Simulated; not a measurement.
Values are calculated unless marked as measured or tabulated.
Problem. The mean radii <r> (bohr) of the occupied orbitals of an atom or ion are listed with their occupations. Code: a radial shooting solver on a logarithmic mesh with Libxc functionals. Model: Dirac Kohn-Sham, BLYP, spin-unpolarised, spherical densities, point nucleus.

| orbital | occ. | <r> |
|---|---|---|
| 1s1/2 | 2 | 0.01274 |
| 2s1/2 | 2 | 0.05118 |
| 2p1/2 | 1 | 0.04093 |

Name the element and its charge. Open shells, if any, fill j = l - 1/2 first.

Solution. Z = 96, curium, charge +91: Cm91+ in [He] 2s2 2p1. The 1s radius gives Z: for a bare nucleus <r> = (2 gamma + 1)/(2Z) with gamma = sqrt(1 - (Z/c)^2), 0.01264 bohr for Z = 96, and screening makes it slightly larger (0.01274 here). The occupations add up to 5, and the charge is Z minus that.

Timing: the calculation behind this took 0.03 s of wall time on one thread (processor not recorded).
